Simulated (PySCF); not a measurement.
This PySCF input asks for the NMR shieldings of `C1C[SiH2]N[SiH2]1`, C₂H₉NSi₂; the geometry comes from GFN2-xTB.

```python
import basis_set_exchange as bse
import numpy as np
from pyscf import gto, dft
from pyscf.prop import nmr

atoms = """
C     0.328110   -1.085399   -0.737751
C    -0.913744   -0.986177    0.156222
Si   -1.250404    0.843540    0.545618
N     0.393098    1.375742    0.405320
Si    1.562809    0.272791   -0.242292
H     0.756105   -2.087689   -0.690928
H     0.030301   -0.927668   -1.775916
H    -0.722442   -1.515979    1.091062
H    -1.761961   -1.487209   -0.311756
H    -1.755764    1.076318    1.901831
H    -2.114684    1.498967   -0.445227
H     0.659455    2.304642    0.679445
H     2.265716    0.868488   -1.383858
H     2.522727   -0.150840    0.786062
"""
names = dict.fromkeys(["C", "Si", "N", "H"], "pcSseg-1")
basis = {el: gto.basis.parse(bse.get_basis(n, elements=[el], fmt="nwchem")) for el, n in names.items()}
mol = gto.M(atom=atoms, basis=basis, charge=0, verbose=0)
mf = dft.RKS(mol, xc="PBE0")
mf.grids.level = 2
mf.grids.alignment = dft.numint.BLKSIZE   # the property module wants whole blocks of grid points
mf.conv_tol = 1e-9
mf.kernel()

calc = nmr.RKS(mf)   # GIAO
C = mf.mo_coeff
Co = C[:, mf.mo_occ > 0]
resp = mf.gen_response(singlet=True, hermi=2)
def vind(x):   # induced exchange potential for any number of trial vectors
    d = np.einsum("pi,xij,qj->xpq", C, 2 * x.reshape(-1, C.shape[1], Co.shape[1]), Co, optimize=True)
    return np.einsum("xpq,pi,qj->xij", resp(d - d.transpose(0, 2, 1)), C, Co, optimize=True).ravel()
mo1, _ = nmr.rhf.solve_mo1(calc, with_cphf=vind)
sigma = calc.kernel(mo1)
for i, s in enumerate(sigma):   # ppm
    print("%2d %-2s %9.2f" % (i, mol.atom_pure_symbol(i), np.trace(s) / 3))
```

Question: What are the results?

Answer: 
```
 0 C     179.37
 1 C     179.07
 2 Si    370.82
 3 N     260.07
 4 Si    370.79
 5 H      30.47
 6 H      30.65
 7 H      30.66
 8 H      30.48
 9 H      26.69
10 H      26.76
11 H      32.26
12 H      26.69
13 H      26.75
```

These numbers come from an equivalent density-fitted implementation of the same equations, which agrees with the script to about 0.01 ppm for H and up to a few tenths of a ppm for heavy atoms, so last digits may differ.

Question: Turn these shieldings into chemical shifts. Chemical shifts δ = σref − σ; TMS for 13C (σref 186.93), 29Si (σref 349.16), 1H (σref 31.72); 15N (σref 267.73) vs NH3, all at this level.

Answer: Averaging equivalent atoms: C 0/1: 7.7; Si 2/4: -21.6; N 3: 7.7; H 9/10/12/13: 4.99; H 5/6/7/8: 1.15; H 11: -0.55 ppm. Experimental scales use liquid or dissolved standards, which lie at an offset from isolated NH3 (liquid NH3: subtract about 20 ppm).

Size and cost of the density-fitted run: 144 basis functions, 16 s wall time on 1 thread of an Arm Neoverse V1, shared host.
